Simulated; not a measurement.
Reactions of C$_{2}$H$_{9}$BSi, SMILES `CB[SiH2]C`.

Isolated molecules relaxed with PBE0-D4/def2-TZVP; ΔE leaves out vibrations. CBS: MP2 limit from def2 TZ/QZ plus the TZ coupled-cluster correction, frozen cores. This one scheme is used for every species. For Ga outer-core shells are correlated without core-valence functions, which leaves a few kJ/mol of doubt a bond. Scalar relativity is left out up to krypton. Each species was taken in one conformer, which may not be the lowest.

Order these by ΔE at CCSD(T)/CBS, lowest first. (An estimate is asked.)
A. `CB[SiH2]C` + H₂ → `CB[SiH3]` + CH₄
B. `CB[SiH2]C` + `O=CO` → `CBOC=O` + `C[SiH3]`
C. `CB[SiH2]C` + H₂S → `C[SiH2]BS` + CH₄
D. `CB[SiH2]C` + H₂O → `CB[SiH2]O` + CH₄
E. `CB[SiH2]C` + `[F][GaH][Cl]` → `C[SiH2][Ga]([F])[Cl]` + `BC`
F. `CB[SiH2]C` → `B[SiH](C)C`
G. `CB[SiH2]C` + CH₃SH → `CB[SiH2]SC` + CH₄
H. `CB[SiH2]C` + `N[SiH](N)N` → `C[SiH2]N` + `CB[SiH](N)N`

B (-32.7 kcal/mol), C (-26.5 kcal/mol), D (-20.9 kcal/mol), G (-17.2 kcal/mol), E (-12.8 kcal/mol), A (-7.1 kcal/mol), F (+2.8 kcal/mol), H (+8.1 kcal/mol).

Largest T1 diagnostic: 0.016, for `O=CO`.

Wall-clock times of runs on species here: PBE0-D4/def2-TZVP vibrational analysis (18 runs), 0.15 s to 9.6 min each. They ran on 2 to 4 threads of various AMD EPYC, Arm Neoverse and Intel Xeon processors (where recorded), plus one NVIDIA H100 GPU for one of the runs. Some shared hosts and GPUs; development build.
